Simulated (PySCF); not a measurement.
C2H6Al2Cl4O2, neutral, multiplicity 1. Atoms are numbered in the order given.

```xyz
16

Al     0.0000     0.0000     1.3914
Al     0.0000     0.0000    -1.3914
O     -1.0869     0.5087     0.0000
C     -2.1707     1.4500     0.0000
H     -2.0961     2.0851     0.8946
H     -3.1275     0.9083     0.0000
H     -2.0961     2.0851    -0.8946
Cl     0.6036     1.7002     2.4745
Cl    -0.6036    -1.7002     2.4745
O      1.0869    -0.5087     0.0000
C      2.1707    -1.4500     0.0000
H      2.0961    -2.0851    -0.8946
H      2.0961    -2.0851     0.8946
H      3.1275    -0.9083     0.0000
Cl     0.6036     1.7002    -2.4745
Cl    -0.6036    -1.7002    -2.4745
```
Charge 0, spin multiplicity 1.

The structure is a stationary point at r2SCAN-D4/def2-SVP. The isomer is the one that the SMILES or the coordinates give; other isomers of the formula were not compared. One conformer was computed; it need not be the lowest.

All values below come from PySCF with HF/pcSseg-1.

GIAO shieldings, no solvent; atoms alike by connectivity are averaged. δ = σ(ref) − σ: ¹⁷O against H2O (σ = 333.0 ppm); ¹³C against TMS (σ = 192.6 ppm); ¹H against TMS (σ = 31.99 ppm); ³⁵Cl against HCl (σ = 958.2 ppm), references at their B3LYP-D3(BJ)/def2-TZVP geometries, non-relativistic (without spin–orbit terms, shifts of atoms bonded to Cl or Br come out too high).

```tsv
nucleus	atoms	count	δ (ppm)
¹⁷O	O3, O10	2	7.0
¹³C	C4, C11	2	52.5
¹H	H5, H6, H7, H12, H13, H14	6	4.04
³⁵Cl	Cl8, Cl9, Cl15, Cl16	4	-74.3
```
